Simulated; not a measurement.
Problem. These are the eigenvalues of the occupied orbitals of an atom or ion with whole-number occupations (eV). Method: Dirac Kohn-Sham, LDA (Slater exchange, Perdew-Wang correlation), spin-unpolarised, spherical densities, point nucleus; computed with a radial shooting solver on a logarithmic mesh with Libxc functionals.

orbital  eigenvalue
1s1/2     -115749.1
2s1/2     -21617.42
2p1/2     -20845.27
2p3/2     -17019.39
3s1/2     -5455.650
3p1/2     -5104.994
3p3/2     -4223.572
3d3/2     -3668.299
3d5/2     -3489.445
4s1/2     -1388.602
4p1/2     -1230.864
4p3/2     -1000.812
4d3/2     -749.5838
4d5/2     -707.2936
4f5/2     -376.8369
4f7/2     -365.8194
5s1/2     -308.3707
5p1/2     -247.0873
5p3/2     -192.3577
5d3/2     -102.8643
5d5/2      -94.7706
6s1/2      -47.5148
6p1/2      -29.8376
6p3/2      -20.9211
7s1/2       -4.3337
5f5/2       -3.5137
6d3/2       -2.6701

Which element is it, and in what charge state? The configuration may be excited. Open shells, if any, fill j = l - 1/2 first.

Solution. Z = 92, uranium, charge 0: U in [Rn] 5f3 6d1 7s2. The list shows which subshells hold electrons but not how many an open one holds; the 1s level, -4253.7 hartree, gives Z - s = 92.2 by -(Z - s)^2/2, which with screening and relativity narrows Z to a few neighbours, and the depths of the outer levels then fix element, charge and occupations together.

The run behind this took 0.27 s of wall time on one thread (processor not recorded).
